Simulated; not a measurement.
Ce2+, 56 electrons, occupied as [Kr] 4d10 4f2 5s1.5 5p6 5f0.5 (fractional occupations, a model configuration). Method: scalar-relativistic Kohn-Sham, B86b exchange with PBE correlation, spin-unpolarised, spherical densities, finite nucleus; Fermi nuclear charge, rms radius 4.8771 fm; computed with a radial shooting solver on a logarithmic mesh with Libxc functionals.

Radial electron density D(r) = 4 pi r^2 rho(r):

```
   r/bohr * D(r) (the largest magnitude, 100, reaches the edge; | marks zero)
 0.003644 |           *
 0.004276 |             *
 0.005018 |                 *
 0.005889 |                    *
  0.00691 |                        *
 0.008109 |                             *
 0.009517 |                                 *
  0.01117 |                                    *
  0.01311 |                                       *
  0.01538 |                                         *
  0.01805 |                                         *
  0.02118 |                                        *
  0.02485 |                                      *
  0.02917 |                                    *
  0.03423 |                                    *
  0.04017 |                                      *
  0.04714 |                                          *
  0.05531 |                                               *
  0.06491 |                                                    *
  0.07617 |                                                      *
  0.08939 |                                                    *
   0.1049 |                                              *
   0.1231 |                                         *
   0.1445 |                                       *
   0.1695 |                                          *
   0.1989 |                                              *
   0.2335 |                                             *
    0.274 |                                      *
   0.3215 |                           *
   0.3773 |                  *
   0.4428 |                *
   0.5196 |                  *
   0.6097 |                   *
   0.7155 |                 *
   0.8397 |            *
   0.9854 |       *
    1.156 |     *
    1.357 |    *
    1.592 |   *
    1.869 |  *
    2.193 | *
    2.574 |*
     3.02 *
    3.544 *
    4.159 *
    4.881 *
    5.727 *
    6.721 *
    7.887 *
    9.256 *
    10.86 *
    12.75 *
    14.96 *
```

D(r) has 5 maxima, at r = 0.0172, 0.0762, 0.214, 0.595, 5.91 bohr, and minima at 0.0329, 0.141, 0.436, 4.69 bohr, inside which lie 1.95, 11.17, 29.04, 55.60 electrons.

The run behind this took 0.1 s (wall time) on one thread (processor not recorded).
